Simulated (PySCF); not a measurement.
# Electric field gradients and quadrupole coupling constants

C7H17OP.
Structure used (GFN2-xTB), in Å, numbered top down from 1:
```xyz
26
C7H17OP angstrom
C      3.537    0.938    0.121
C      3.198   -0.393   -0.533
C      1.894   -0.966    0.008
P      0.501    0.170   -0.364
O      0.497    0.687   -1.735
C     -1.007   -0.764    0.101
C     -2.260   -0.036   -0.382
C     -2.343    1.348    0.250
C     -3.510   -0.856   -0.072
H      3.593    0.837    1.204
H      4.492    1.311   -0.241
H      2.769    1.671   -0.126
H      3.087   -0.241   -1.609
H      4.009   -1.108   -0.371
H      1.668   -1.915   -0.489
H      1.952   -1.144    1.082
H      0.602    1.149    0.624
H     -0.934   -1.742   -0.387
H     -1.032   -0.918    1.181
H     -2.174    0.088   -1.467
H     -2.347    1.277    1.336
H     -3.251    1.858   -0.066
H     -1.489    1.947   -0.063
H     -4.397   -0.346   -0.440
H     -3.616   -0.995    1.003
H     -3.458   -1.835   -0.542
```

Field gradients from the PBE0/pcSseg-1 density (PySCF, non-relativistic), principal values in atomic units, ordered |Vxx| ≤ |Vyy| ≤ |Vzz|:

| atom | Vxx | Vyy | Vzz |
| --- | --- | --- | --- |
| O5 | -0.4044 | -0.4162 | 0.8206 |

Q: Find the asymmetry η = (Vxx − Vyy)/Vzz and the couplings χ = eQV/h (234.96 MHz × Q in barn × V in au), with Q(17O) = −0.0256 b.

A: 
```json
{"atom": "O5", "environment": "phosphoryl oxygen", "nucleus": "17O", "η": "0.01", "χzz (MHz)": "-4.936", "χxx (MHz)": "2.433", "χyy (MHz)": "2.503"}
```

The gradient is axial or nearly so (η below 0.05) at O5. 

Q: What is Vzz at O5 in SI units (1 au = 9.71736 × 10²¹ V/m²)?

A: 0.8206 au = 7.974 × 10²¹ V/m².

Q: And the gradient at the other heavy atoms, for which no coupling is worked out here?

A: 
```
atom                     environment  Vzz (au)     η
  C1                   methyl carbon     0.046  0.25
  C2                chain CH2 carbon     0.097  0.89
  C3  sp3 carbon bound to phosphorus     0.032  0.72
  P4           phosphoryl phosphorus    -0.302  0.13
  C6  sp3 carbon bound to phosphorus     0.029  0.68
  C7                   sp3 CH carbon    -0.093  0.88
  C8                   methyl carbon     0.043  0.30
  C9                   methyl carbon     0.045  0.19
```

Were the hydrogens deuterons (Q(2H) = 0.00286 b), χzz would run from 126 kHz (H17) to 213 kHz (H11, H24, H22 and H26).

The structure is a single GFN2-xTB conformer in the gas phase; no vibrational or solvent corrections. GFN2-xTB bond lengths can be off by several hundredths of an ångström, more for odd bonds, and the gradients follow them. The basis is small and wasn't made for field gradients, so the couplings can be 20 % off.

The run behind these numbers computed NMR shieldings as well. Hardware: one thread of an Arm Neoverse V1, no GPU, on a shared host. Cost: 57 s of wall time, 1.1 GiB resident at most.
